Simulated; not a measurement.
Coulomb parameter of the 3d shell of the zinc ion Zn+ in the model configuration [Ar] 3d9.5 4s1.5, as a second difference U = [E(n + 0.5) + E(n - 0.5) - 2 E(n)] / (0.5)^2 with all orbitals relaxed. "Bare": the charge of the atom changes with n. "Screened": the 4s shell takes up the change at fixed total charge, which measures U(3d,3d) + U(4s,4s) - 2 U(3d,4s). Calculated with a radial shooting solver on a logarithmic mesh with Libxc functionals: scalar-relativistic Kohn-Sham, PBE, spin-unpolarised, spherical densities, finite nucleus; Fermi nuclear charge, rms radius 3.9283 fm. Estimate both.

Answer. U(bare) = 17.246 eV, U(screened by 4s) = 4.660 eV, against the Slater integral F0(3d,3d) = 29.346 eV with frozen orbitals.

Cost: 5 timed runs behind this took 0.1 to 0.11 s of wall time each (median 0.1 s), on one thread (processor not recorded).
